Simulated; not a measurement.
Computed with an electronic-structure code on PBE0-D4/def2-TZVP structures; ΔE is electronic, products minus reactants. CCSD(T)/CBS adds triple-zeta CCSD(T) − MP2 to the extrapolated MP2 energy (def2 sets, frozen cores). DFT in def2-TZVPP. Elements past krypton have def2 core potentials. For Ga, Sn outer-core shells are correlated without core-valence functions, which leaves a few kJ/mol of doubt a bond. Scalar relativity is left out up to krypton. Each species was taken in one conformer, which may not be the lowest.

Consider the substitution at a C–C bond: `CC[SiH2][SnH3]` + `[OH][GaH2]` → `C[O][GaH2]` + `C[SiH2][SnH3]`.

Q: Is it downhill or uphill in electronic energy at CCSD(T)/CBS, and by how much? (Estimate.)

A: Computed: Uphill: ΔE = +0.54 eV.

Q: What do these levels give: PBE-D4, ωB97M-V, PBE, MP2/def2-TZVPP, MP2/def2-QZVPP, CCSD/CBS(def2)? (Estimate.)

A: The calculation gave: PBE-D4 0.48, ωB97M-V 0.50, PBE 0.45, MP2/def2-TZVPP 0.57, MP2/def2-QZVPP 0.59, CCSD/CBS(def2) 0.53 eV.

Largest T1 diagnostic among the species: 0.015.

In def2-TZVPP, CCSD(T) changes the Hartree–Fock value by +0.13 eV (the triples alone add +0.01 eV) and MP2 changes it by +0.19 eV. The D4 term adds +0.04 eV with B3LYP and +0.03 eV with PBE0; it sums over pairs of atoms, weighted by their polarisabilities, and B3LYP, whose exchange is more repulsive, gets the larger term.

B3LYP here is the variant with VWN-RPA as its local correlation; programs differ in this.

Wall-clock times of runs on species here (5 to 14 atoms): PBE-D4/def2-TZVPP single point (4 runs), 1.9 to 3.9 s each on 2 to 4 threads, plus one NVIDIA H100 GPU for one of the runs; PBE0-D4/def2-TZVP vibrational analysis (3 runs), 75 s to 2.7 min each on 2 to 4 threads. They ran on AMD EPYC 7R13 or Arm Neoverse V2 (where recorded). Some hosts and some GPUs were shared, and the program was a development build.
